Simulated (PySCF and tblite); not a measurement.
Values are calculated unless marked as measured or tabulated.
System: cyclopropylboronic acid, C₃H₇BO₂, numbered as in [OH:1][B:2]([OH:3])[CH:4]1[CH2:5][CH2:6]1.

Motion: rotation about the B2–O3 bond (torsion O1–B2–O3–H from 0° to 180°, rising). GFN2-xTB gives an electronic barrier of 11.7 kcal/mol and a reaction energy of 3.9 kcal/mol.

BHandHLYP/pcSseg-1 + D3(BJ), IEF-PCM methanol on GFN2-xTB geometries gives 8.6 kcal/mol and k(298 K) = 4.6×10⁷ s⁻¹.

(1) What does LC-wPBE/pcSseg-1 + D3(BJ), IEF-PCM methanol give on GFN2-xTB geometries?

Programs: tblite and PySCF.

Answers

(1) A barrier of 8.9 kcal/mol, 0.3 above the first DFT barrier (from unrounded values), a reaction energy of 0.8 kcal/mol and, with GFN2-xTB thermal terms, ΔG‡(298 K) = 7.7 kcal/mol and k = 2.7×10⁷ s⁻¹ (2 equivalent paths).

Run time: the calculation behind this (13 atoms in its input) took 66 s on one thread of Arm Neoverse V2, with a peak memory of 0.72 GiB. The host was shared, so the time is rough.
